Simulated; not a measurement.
BH6P (SMILES B.P) moved off its minimum; all values from the program, cores frozen in correlated methods.
(charge 0, multiplicity 1)
```xyz
8

B      0.5999     1.1930     0.7615
H      1.3904     0.5520     0.9685
H      0.5027     2.1039     0.0581
H     -0.2743     1.0234     1.8079
P     -0.1456    -0.3491    -0.2095
H      0.5233    -0.7575    -1.5332
H     -1.5077    -0.5873    -0.8422
H     -0.2293    -1.6055     0.2789
```

```csv
level,largest force (eV/Å),on atom,rms difference from CCSD(T)/cc-pV(T+d)Z (eV/Å),dipole (D)
HF/def2-TZVPP,6.88,B1,0.338,3.07
PBE/def2-TZVPP,6.64,B1,0.268,2.81
r2SCAN/def2-TZVPP,6.69,B1,0.155,2.87
B3LYP/def2-TZVPP,6.56,B1,0.080,2.84
wB97M-V/def2-TZVPP,6.64,B1,0.055,2.92
MP2/cc-pV(T+d)Z,6.84,B1,0.075,3.03
CCSD(T)/cc-pV(T+d)Z,6.71,B1,0.000,3.01
```

The differences count from one level among others, with limits of its own. Forces at CCSD(T)/cc-pV(T+d)Z (eV/Å):

| atom | Fx | Fy | Fz |
|---|---|---|---|
| B1 | -6.540 | 0.765 | 1.302 |
| H2 | 5.347 | -2.482 | 1.326 |
| H3 | 0.255 | 0.866 | -0.415 |
| H4 | 1.379 | 0.745 | -1.587 |
| P5 | -1.731 | -0.304 | -4.411 |
| H6 | -0.600 | 0.610 | 1.856 |
| H7 | 1.377 | 0.880 | 0.821 |
| H8 | 0.514 | -1.080 | 1.108 |
